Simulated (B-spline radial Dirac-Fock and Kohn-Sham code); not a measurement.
Level of theory: Dirac-Fock (average of configuration) total-energy differences with a finite nucleus, the Breit interaction including its frequency dependence, and self-energy and vacuum-polarisation corrections; a radial atomic solver. Free neutral atoms.

Question: Order these X-ray lines by photon energy, lowest first.
A. Os Kβ1
B. Bi Kα2
C. Eu Kβ3
D. Tl Kβ3
E. Os Kβ2''
F. Pa Kα2

Answer: C (46900.4 eV), A (71404.4 eV), E (73313.7 eV), B (74810.2 eV), D (82104.7 eV), F (92280.4 eV).

Values without a named source are computed, but for edge energies of neutral atoms, which are taken from tables.
